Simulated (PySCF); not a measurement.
Members of one family of related compounds. Computed with TDDFT PBE0/def2-SVPD, vertical, gas phase, core orbitals frozen in the response (PySCF 2.14.0, density-fitted response routines). Geometries: PBE0-D3(BJ)/def2-SVP; one conformer of each isolated species. Triplets are in the Tamm–Dancoff approximation.

**Question.** Rank by computed HOMO energy, lowest first.
A. `NC[SiH2]O`
B. `N#C[SiH2]O`
C. `CC(C)O[SiH2]O`
D. `C[SiH2]O`
E. `O[SiH2]C(F)F`
F. `C([SiH2]O)Cl`

**Answer.** B (-9.64 eV), E (-8.62 eV), D (-8.46 eV), F (-8.33 eV), C (-8.14 eV), A (-7.49 eV).

```csv
SMILES,HOMO (eV),S1 (eV),α (au),T1 (eV),gap (eV),first f ≥ 0.01 (nm),S1 mainly
N#C[SiH2]O,-9.64,6.67,44.8,5.63,8.40,149,H→L (75%)
O[SiH2]C(F)F,-8.62,6.87,45.2,6.48,8.30,155,H→L (98%)
C[SiH2]O,-8.46,7.17,44.9,6.84,8.63,173,H→L (96%)
O[SiH2]CCl,-8.33,6.55,57.4,5.87,8.04,189,H→L (95%)
CC(C)O[SiH2]O,-8.14,7.14,71.8,–,8.35,174,H→L (93%)
NC[SiH2]O,-7.49,6.28,53.4,5.97,7.71,198,H→L (98%)
```

H and L stand for HOMO and LUMO; a dash means that no computed state gives the value.

- `N#C[SiH2]O`: Löwdin shares by element: HOMO oxygen 24%, silicon 19%, nitrogen 18%, hydrogen 17% or more (atoms not listed hold the other 23%); LUMO silicon 28%, carbon 22%, nitrogen 20%, oxygen 14% (atoms not listed hold the other 17%).
- `O[SiH2]C(F)F`: Löwdin shares by element: HOMO carbon 24%, silicon 17%, oxygen 16%, fluorine 15% or more (atoms not listed hold the other 28%); LUMO silicon 31%, oxygen 20%, hydrogen 18% or more (atoms not listed hold the other 31%).
- `C[SiH2]O`: Löwdin shares by element: HOMO oxygen 36%, carbon 22%, silicon 19%, hydrogen 13% or more; LUMO silicon 30%, oxygen 28%, hydrogen 17% or more, carbon 8% (atoms not listed hold the other 19%).
- `O[SiH2]CCl`: Löwdin shares by element: HOMO chlorine 47%, carbon 22%, silicon 12%, oxygen 9%; LUMO chlorine 36%, carbon 19%, silicon 16%, hydrogen 7% or more (atoms not listed hold the other 22%).
- `CC(C)O[SiH2]O`: Löwdin shares by element: HOMO oxygen 46% or more, carbon 18% or more, silicon 11% (atoms not listed hold the other 26%); LUMO oxygen 36%, silicon 27%, hydrogen 16% or more (atoms not listed hold the other 20%).
- `NC[SiH2]O`: Löwdin shares by element: HOMO nitrogen 50%, carbon 18%, silicon 8%, hydrogen 7% or more (atoms not listed hold the other 18%); LUMO silicon 22%, hydrogen 14% or more, carbon 12%, nitrogen 12% (atoms not listed hold the other 41%).

Cost: 6 timed runs behind this (TDDFT PBE0/def2-SVPD; inputs of 7 to 16 atoms) needed 23 to 58 s of wall time each (median 43 s), on one thread (processor not recorded).
